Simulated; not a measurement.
Program: an electronic-structure code.

The input (input.yaml):

```yaml
crystal:
  periodic: [false, false, false]
  atoms:
    - { symbol: Si, position_ang: [-0.488399, 0.013378, 0.253449] }
    - { symbol: Cl, position_ang: [-1.078384, 0.515798, 2.237049] }
    - { symbol: H, position_ang: [0.927288, -0.284763, 0.333308] }
    - { symbol: O, position_ang: [-0.7053, 1.307725, -0.757611] }
    - { symbol: Si, position_ang: [-2.272652, 1.692374, -1.307805] }
    - { symbol: H, position_ang: [-3.249384, 1.64804, -0.240143] }
    - { symbol: H, position_ang: [-2.184053, 3.032287, -1.837882] }
    - { symbol: H, position_ang: [-2.68132, 0.787134, -2.360987] }
    - { symbol: O, position_ang: [-1.444399, -1.233298, -0.292798] }
    - { symbol: Si, position_ang: [-1.379211, -2.764676, 0.444773] }
    - { symbol: H, position_ang: [-0.00783, -3.208679, 0.59298] }
    - { symbol: H, position_ang: [-2.011113, -2.747686, 1.746831] }
    - { symbol: H, position_ang: [-2.091546, -3.660034, -0.435764] }
basis:
  gaussian: { orbitals: STO-3G }
hamiltonian:
  xc: pbe0
md:
  timestep: 0.5
  n_steps: 25
  ensemble: nvt_nose_hoover
  temperature: 30000.0
  initial_velocities: maxwell_boltzmann
  seed: 4284
```

Command:

```bash
$ dft run input.yaml --threads 1 --pin off --max-ram 2048MiB --backend cpu --events-out ev --progress --plain --runs-dir out
```

Task: What happens when this is run, and what is wrong with the input?

Result: The starting temperature is far beyond what bonds survive. The program accepted the input, but its numbers aren't properties of this system. The calculation hadn't finished when its time ran out.

```
md step     0: t =     0.00 fs  T = 30000.0 K  F+E_penalty+E_count = -39882.98610455 eV  E_kin = 42.655800 eV  conserved = -39840.33030490 eV  (21 SCF iters)
md step     1: t =     0.50 fs  T = 29392.5 K  F+E_penalty+E_count = -39882.05097592 eV  E_kin = 41.792086 eV  conserved = -39840.25889545 eV  (25 SCF iters)
md step     2: t =     1.00 fs  T = 27838.0 K  F+E_penalty+E_count = -39879.79696892 eV  E_kin = 39.581749 eV  conserved = -39840.21527873 eV  (25 SCF iters)
md step     3: t =     1.50 fs  T = 25782.4 K  F+E_penalty+E_count = -39876.84069017 eV  E_kin = 36.658899 eV  conserved = -39840.18204050 eV  (26 SCF iters)
md step     4: t =     2.00 fs  T = 23573.2 K  F+E_penalty+E_count = -39873.67195671 eV  E_kin = 33.517754 eV  conserved = -39840.15487368 eV  (26 SCF iters)
md step     5: t =     2.50 fs  T = 21484.2 K  F+E_penalty+E_count = -39870.68764992 eV  E_kin = 30.547517 eV  conserved = -39840.14152890 eV  (28 SCF iters)
md step     6: t =     3.00 fs  T = 19648.3 K  F+E_penalty+E_count = -39868.07957762 eV  E_kin = 27.937149 eV  conserved = -39840.14489947 eV  (30 SCF iters)
md step     7: t =     3.50 fs  T = 18036.7 K  F+E_penalty+E_count = -39865.79599188 eV  E_kin = 25.645679 eV  conserved = -39840.15422984 eV  (30 SCF iters)
md step     8: t =     4.00 fs  T = 16552.1 K  F+E_penalty+E_count = -39863.68717832 eV  E_kin = 23.534772 eV  conserved = -39840.15813853 eV  (30 SCF iters)
md step     9: t =     4.50 fs  T = 15137.2 K  F+E_penalty+E_count = -39861.66988712 eV  E_kin = 21.522992 eV  conserved = -39840.15479541 eV  (34 SCF iters)
md step    10: t =     5.00 fs  T = 13805.2 K  F+E_penalty+E_count = -39859.76660002 eV  E_kin = 19.629014 eV  conserved = -39840.14797595 eV  (36 SCF iters)
md step    11: t =     5.50 fs  T = 12610.4 K  F+E_penalty+E_count = -39858.05826214 eV  E_kin = 17.930155 eV  conserved = -39840.14127538 eV  (38 SCF iters)
md step    12: t =     6.00 fs  T = 11611.9 K  F+E_penalty+E_count = -39856.63089839 eV  E_kin = 16.510560 eV  conserved = -39840.13655371 eV  (39 SCF iters)
md step    13: t =     6.50 fs  T = 10852.3 K  F+E_penalty+E_count = -39855.54520733 eV  E_kin = 15.430387 eV  conserved = -39840.13435134 eV  (53 SCF iters)
md step    14: t =     7.00 fs  T = 10348.1 K  F+E_penalty+E_count = -39854.82521091 eV  E_kin = 14.713606 eV  conserved = -39840.13474811 eV  (56 SCF iters)
md step    15: t =     7.50 fs  T = 10088.3 K  F+E_penalty+E_count = -39854.45490218 eV  E_kin = 14.344095 eV  conserved = -39840.13791006 eV  (53 SCF iters)
md step    16: t =     8.00 fs  T = 10036.4 K  F+E_penalty+E_count = -39854.38123341 eV  E_kin = 14.270306 eV  conserved = -39840.14240618 eV  (53 SCF iters)
md step    17: t =     8.50 fs  T = 10143.2 K  F+E_penalty+E_count = -39854.53292312 eV  E_kin = 14.422161 eV  conserved = -39840.14710808 eV  (51 SCF iters)
md step    18: t =     9.00 fs  T = 10356.9 K  F+E_penalty+E_count = -39854.83587811 eV  E_kin = 14.726104 eV  conserved = -39840.15155043 eV  (61 SCF iters)
md step    19: t =     9.50 fs  T = 10629.2 K  F+E_penalty+E_count = -39855.22067468 eV  E_kin = 15.113234 eV  conserved = -39840.15526580 eV  (75 SCF iters)
Error: SIGTERM received: run cancelled behind 189 evaluations of the mean field
```

Run time: the PBE0/STO-3G dynamics run behind this (13 atoms in its input) was stopped at its time limit after 91 s of wall time on one thread of Arm Neoverse V1, with a peak memory of 0.16 GiB. The host was shared, so the time is rough. The program was a development build.
